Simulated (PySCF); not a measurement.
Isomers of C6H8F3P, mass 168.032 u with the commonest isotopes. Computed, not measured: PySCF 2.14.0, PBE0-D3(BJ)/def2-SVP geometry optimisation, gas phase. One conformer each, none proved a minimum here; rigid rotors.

Question: Order these by dipole moment, smallest first.
A. `[CH2:1]=[P@@:2]1([C:3]([F:4])=[C:5]([F:6])[F:7])[CH2:8][C@H:9]1[CH3:10]` with C1–P2–C3–F4 98°
B. `[F:1][C:2]([F:3])([F:4])[CH2:5][P:6]1[CH2:7][CH:8]=[CH:9][CH2:10]1` with C2–C5–P6–C7 -176°, C5–P6–C7–C8 84°, P6–C7–C8–C9 12°, C8–C9–C10–P6 -12°, C5–P6–C10–C9 -81°
C. `[CH:1]#[C:2][CH2:3][P:4]([CH2:5][CH3:6])[C:7]([F:8])([F:9])[F:10]` with C2–C3–P4–C5 -70°, C3–P4–C5–C6 -177°

Answer: C (1.89 D), A (2.19 D), B (2.92 D).

Question: Order these by rotational constant B, largest first.
A. `[CH2:1]=[P@@:2]1([C:3]([F:4])=[C:5]([F:6])[F:7])[CH2:8][C@H:9]1[CH3:10]` with C1–P2–C3–F4 98°
B. `[F:1][C:2]([F:3])([F:4])[CH2:5][P:6]1[CH2:7][CH:8]=[CH:9][CH2:10]1` with C2–C5–P6–C7 -176°, C5–P6–C7–C8 84°, P6–C7–C8–C9 12°, C8–C9–C10–P6 -12°, C5–P6–C10–C9 -81°
C. `[CH:1]#[C:2][CH2:3][P:4]([CH2:5][CH3:6])[C:7]([F:8])([F:9])[F:10]` with C2–C3–P4–C5 -70°, C3–P4–C5–C6 -177°

Answer: C (825.4 MHz), A (742.1 MHz), B (685.0 MHz).

Question: Order these by rotational constant C, largest first.
A. `[CH:1]#[C:2][CH2:3][P:4]([CH2:5][CH3:6])[C:7]([F:8])([F:9])[F:10]` with C2–C3–P4–C5 -70°, C3–P4–C5–C6 -177°
B. `[F:1][C:2]([F:3])([F:4])[CH2:5][P:6]1[CH2:7][CH:8]=[CH:9][CH2:10]1` with C2–C5–P6–C7 -176°, C5–P6–C7–C8 84°, P6–C7–C8–C9 12°, C8–C9–C10–P6 -12°, C5–P6–C10–C9 -81°
C. `[CH2:1]=[P@@:2]1([C:3]([F:4])=[C:5]([F:6])[F:7])[CH2:8][C@H:9]1[CH3:10]` with C1–P2–C3–F4 98°

Answer: C (680.5 MHz), B (657.3 MHz), A (626.1 MHz).

```csv
SMILES,point group,Ia (u·Å²),Ib (u·Å²),Ic (u·Å²),κ,μa (D),μb (D),μc (D)
FC(F)(F)CP1CC=CC1,C1,221.14,737.77,768.85,-0.97,2.58,0.00,1.35
C=[P@@]1(C(F)=C(F)F)C[C@H]1C,C1,287.75,681.03,742.68,-0.89,0.47,0.36,2.11
C#CCP(CC)C(F)(F)F,C1,323.09,612.25,807.20,-0.57,1.41,1.01,0.76
```

Time and hardware: 3 timed runs behind this (PBE0-D3(BJ)/def2-SVP geometry optimisation; inputs of 18 atoms) took 2 to 8.5 min of wall time each, on one thread of Arm Neoverse N1 or Arm Neoverse V2. The hosts were shared with other jobs.
